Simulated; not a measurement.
Family: Si29H36, surface. Gas-phase values, no solvent. Each species was relaxed from one start; no search for lower structures was made at this level.

These are the program with PBE-D3(BJ)/def2-SVP values and carry that method's errors. All candidates: neutral, multiplicity 1.

```yaml
LUMO: -2.58 eV
HOMO–LUMO gap: 3.63 eV
dipole_moment: 1.35 D
```

Q: Say which member has these values.
A) Si29H36 nanodot
B) Si29H35-CH3
C) Si29H34S (one Si=S double bond)
D) Si29H35-F

A: D, Si29H35-F. The others give Si29H36 nanodot: -2.43 eV, 3.78 eV, 0.00 D; Si29H35-CH3: -2.39 eV, 3.76 eV, 1.04 D; Si29H34S (one Si=S double bond): -3.21 eV, 1.92 eV, 4.23 D
